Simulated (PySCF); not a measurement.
CH15N2OPSi4.
Atom-mapped SMILES: `[CH3:1][NH:2][Si@:3]([PH2:4])([O:5][SiH3:6])[N:7]([SiH3:8])[SiH3:9]` (hydrogens: H10, H11, H12 on C1; H13 on N2; H14, H15 on P4; H16, H17, H18 on Si6; H19, H20, H21 on Si8; H22, H23, H24 on Si9)

Theory: PBE0-D3(BJ)/def2-SVP geometry optimisation, gas phase in PySCF 2.14.0.

**Question.** What internal coordinates does the optimisation give?

**Answer.** 
```csv
bond,length (Å)
C1–N2,1.443
N2–Si3,1.720
Si3–P4,2.261
Si3–O5,1.659
O5–Si6,1.664
Si3–N7,1.743
"N7–Si8, N7–Si9",1.761
"C1–H10, C1–H11, C1–H12",1.103
N2–H13,1.015
"P4–H14, P4–H15",1.429
"Si6–H16, Si6–H17, Si6–H18",1.492
Si8–H19 and 5 like bonds,1.494
```

Bonds in one row agree within 0.01 Å and their mean is given. A selection of angles:
```csv
angle,degrees
C1–N2–Si3,124.7
N2–Si3–P4,118.4
N2–Si3–O5,104.3
N2–Si3–N7,107.3
P4–Si3–O5,107.4
P4–Si3–N7,107.6
O5–Si3–N7,111.9
Si3–O5–Si6,137.8
Si3–N7–Si8,114.5
Si3–N7–Si9,121.8
Si8–N7–Si9,123.5
H13–N2–C1,114.8
H13–N2–Si3,115.5
```

Dihedral angles: C1–N2–Si3–P4 -47° (synclinal); N2–Si3–O5–Si6 -147° (anticlinal); N2–Si3–N7–Si8 29° (synperiplanar).

The N–Si distances run from 1.720 Å (N2–Si3, drawn single) to 1.765 Å (N7–Si8, drawn single), a spread of 0.045 Å. Si3 (oxygen-bound silicon) is distorted tetrahedral (angles from 104.3° to 118.4°). N7 (nitrogen bridging silicon atoms) is planar (angles 123.5°, 121.8° and 114.5°, sum 359.8°, 0.04 Å off the plane of its three neighbours). Si8 (SiH3 silicon) is tetrahedral (angles from 107.2° to 112.6°). N2 (silicon-bound nitrogen) has angles 124.7°, 115.5° and 114.8°, sum 355.0°, 0.17 Å off the plane of its three neighbours. Of the pairs four or more bonds apart, C1···Si8 is among the closest relative to their van der Waals radii: 3.68 Å, 97 % of the sum of Bondi's values. Si6 (oxygen-bound silicon) is tetrahedral (angles from 107.8° to 110.6°).

Point group: C1 (no symmetry element, even within 0.4 Å). Not checked by PBE0-D3(BJ)/def2-SVP frequencies. The numbers are those of one conformer (C1–N2–Si3–P4 -47°, N2–Si3–P4–H -49° and 45°, N2–Si3–O5–Si6 -147°, N2–Si3–N7–Si8 29°).

Time: 14 min wall; peak memory 1.4 GiB. Hardware: one thread, Intel Xeon Platinum 8488C (x86_64), on a shared host. These figures are those of the optimisation.
